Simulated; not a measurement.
Consider the formal exchange of groups at the Al–Si bond: `[AlH2][SiH2][GeH3]` + `CCC(C)S` → `CC[CH](C)[AlH2]` + `S[SiH2][GeH3]`.

Calculated with an electronic-structure code (gas phase, PBE0-D4/def2-TZVP geometries, no zero-point term in ΔE). CCSD(T)/CBS adds triple-zeta CCSD(T) − MP2 to the extrapolated MP2 energy (def2 sets, frozen cores). For Ge outer-core shells are correlated without core-valence functions, which leaves a few kJ/mol of doubt a bond. Scalar relativity is left out up to krypton. One conformer a species, not always the lowest.

```tsv
species	HF/CBS(def2) energy (Eh)
`[AlH2][SiH2][GeH3]`	-2610.35353
`CCC(C)S`	-554.91973
`CC[CH](C)[AlH2]`	-399.85441
`S[SiH2][GeH3]`	-2765.44260
```

Question: Work out ΔE.

Answer: ΔE = (-399.85441) + (-2765.44260) − (-2610.35353) − (-554.91973) = -0.02375 Eh = -62.4 kJ/mol. CCSD(T)/CBS gives -58.7 kJ/mol.

Largest T1 diagnostic among the species: 0.012.

Wall times of runs on species here: PBE0-D4/def2-TZVP vibrational analysis (3 runs), 2.7 to 4.4 min each. They ran on 2 to 4 threads of various Arm Neoverse and Intel Xeon processors. Shared hosts; development build.
